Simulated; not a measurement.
All numbers were calculated with an electronic-structure code.

Basis-set series for C4H12GeN2, SMILES `C[N](C)[Ge][N](C)C`. The species carries charge 0 and has multiplicity 1. All single points use the PBE0-D4/def2-TZVP geometry. It is one conformer, not always the lowest.

| functional | basis | functions | energy (Eh) | HOMO (eV) | LUMO (eV) |
| --- | --- | --- | --- | --- | --- |
| PBE0-D4 | def2-SVP | 176 | -2345.12651 | -5.72 | -0.76 |
| PBE0-D4 | def2-TZVPP | 402 | -2345.68398 | -5.82 | -0.89 |
| ωB97M-V | def2-SVP | 176 | -2345.43452 | -7.91 | 1.12 |
| ωB97M-V | def2-TZVPP | 402 | -2346.00656 | -8.01 | 0.96 |

(1) Give the rows for def2-QZVPP. (Best estimate.)

Results:

(1) The calculation gave: 
```tsv
functional	basis	functions	energy (Eh)	HOMO (eV)	LUMO (eV)
PBE0-D4	def2-QZVPP	791	-2345.74459	-5.85	-1.00
ωB97M-V	def2-QZVPP	791	-2346.06567	-8.04	0.70
```

Positive LUMOs are unbound and depend on the basis. Scalar relativity is left out up to krypton.

Wall-clock times of runs on this molecule (19 atoms): PBE0-D4/def2-SVP single point, 4.9 s on 2 threads; PBE0-D4/def2-TZVP relaxation, 18 s on one NVIDIA H100 GPU, with 2 threads. The processor was AMD EPYC 7R13. The hosts and some GPUs were shared with other jobs. The program was a development build.
